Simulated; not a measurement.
All-electron atom: O in 1s1 2s2 2p5 (not the ground configuration). Calculated with a radial shooting solver on a logarithmic mesh with Libxc functionals: non-relativistic Kohn-Sham, r2SCAN, spin-polarised, spherical densities, point nucleus; open shells are filled with parallel spins first; meta-GGA in the generalised Kohn-Sham scheme.

Normalised radial functions P(r) = r R(r), r in bohr:

r        1s down  2s down  2p down
0.01296   0.5092   0.1264   0.0027
0.01438   0.5587   0.1387   0.0034
0.01595   0.6121   0.1519   0.0041
0.0177    0.6698   0.1661   0.0050
0.0198    0.7368   0.1827   0.0062
0.02197   0.8035   0.1991   0.0076
0.02438   0.8746   0.2165   0.0093
0.02705   0.9500   0.2350   0.0113
0.03002   1.0295   0.2543   0.0138
0.03331   1.1128   0.2745   0.0167
0.03696   1.1994   0.2953   0.0203
0.04101   1.2887   0.3166   0.0246
0.0455    1.3798   0.3380   0.0298
0.05049   1.4715   0.3592   0.0360
0.05602   1.5627   0.3797   0.0434
0.06216   1.6517   0.3989   0.0522
0.06897   1.7365   0.4163   0.0626
0.07653   1.8152   0.4311   0.0750
0.08492   1.8853   0.4422   0.0895
0.09423   1.9443   0.4489   0.1065
0.1046    1.9895   0.4498   0.1263
0.116     2.0183   0.4440   0.1492
0.1287    2.0280   0.4300   0.1754
0.1428    2.0164   0.4068   0.2053
0.1585    1.9817   0.3730   0.2391
0.1773    1.9171   0.3237   0.2801
0.1967    1.8316   0.2650   0.3223
0.2183    1.7219   0.1935   0.3684
0.2422    1.5903   0.1090   0.4180
0.2687    1.4417   0.0125   0.4711
0.2982    1.2797  -0.0949   0.5267
0.3309    1.1101  -0.2111   0.5839
0.3671    0.9389  -0.3331   0.6413
0.4074    0.7731  -0.4568   0.6972
0.452     0.6184  -0.5777   0.7497
0.5016    0.4794  -0.6908   0.7967
0.5565    0.3587  -0.7911   0.8360
0.6175    0.2579  -0.8737   0.8651
0.6852    0.1772  -0.9342   0.8821
0.7603    0.1158  -0.9701   0.8862
0.8436    0.0717  -0.9800   0.8770
0.9361    0.0418  -0.9638   0.8547
1.039     0.0229  -0.9232   0.8197
1.153     0.0116  -0.8613   0.7735
1.279     0.0055  -0.7825   0.7179
1.419     0.0024  -0.6919   0.6548
1.587     0.0009  -0.5872   0.5812
1.761     0.0003  -0.4890   0.5100
1.954     0.0001  -0.3946   0.4384
2.168     0.0000  -0.3078   0.3686
2.406     0.0000  -0.2313   0.3025
2.67      0.0000  -0.1667   0.2419
2.962     0.0000  -0.1148   0.1882
3.287     0.0000  -0.0752   0.1420
3.647     0.0000  -0.0467   0.1037
4.047     0.0000  -0.0273   0.0730
4.49      0.0000  -0.0150   0.0493

1s down (empty): eigenvalue -535.48 eV, 0 radial nodes, <r> = 0.197 bohr, 90 % of the charge inside 0.353 bohr. 2s down: eigenvalue -25.881 eV, 1 radial node at r = 0.272 bohr, <r> = 1.10 bohr, 90 % of the charge inside 1.77 bohr. 2p down: eigenvalue -10.191 eV, 0 radial nodes, <r> = 1.16 bohr, 90 % of the charge inside 2.04 bohr.

Cost: the run behind this needed 0.08 s (wall time) on one thread (processor not recorded).
